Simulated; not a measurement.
Reaction (ligand exchange at the Sn–C bond): `CC1=C[CH]1[SnH3]` + HCl → `[Cl][SnH3]` + `CC1=CC1`

Calculated with an electronic-structure code (gas phase, PBE0-D4/def2-TZVP geometries, no zero-point term in ΔE). CBS: MP2 limit from def2 TZ/QZ plus the TZ coupled-cluster correction, frozen cores. This one scheme is used for every species. DFT in def2-TZVPP. def2 core potentials past Kr. For Sn outer-core shells are correlated without core-valence functions, which leaves a few kJ/mol of doubt a bond.

```tsv
level	ΔE (kcal/mol)
PBE0	-29.0
MP2/CBS(def2)	-26.3
```

(1) What does CCSD(T)/CBS give? (Best estimate.)

Largest T1 diagnostic among the species: 0.012.

Results:

(1) The program gave: -26.8 kcal/mol. The listed levels differ from it by -2.2, 0.5 kcal/mol.

From PBE to PBE0 (25 % exact exchange), in def2-TZVPP and without D4, ΔE moves by −1.3 kcal/mol. In def2-TZVPP, CCSD(T) changes the Hartree–Fock value by +9.2 kcal/mol (the triples alone add +1.1 kcal/mol) and MP2 changes it by +9.7 kcal/mol.

CCSD(T)/CBS has its own doubt, a few kJ/mol and more with outer-core shells, so smaller differences from it don't rank the levels.

Wall-clock times of runs on species here: CCSD(T)/def2-TZVPP single point (4 runs), 0.25 s to 1.9 min each. They ran on 2 to 4 threads of AMD EPYC 7R13 or Arm Neoverse V2 (where recorded), plus one NVIDIA H100 GPU for one of the runs. Some shared hosts and GPUs; development build.
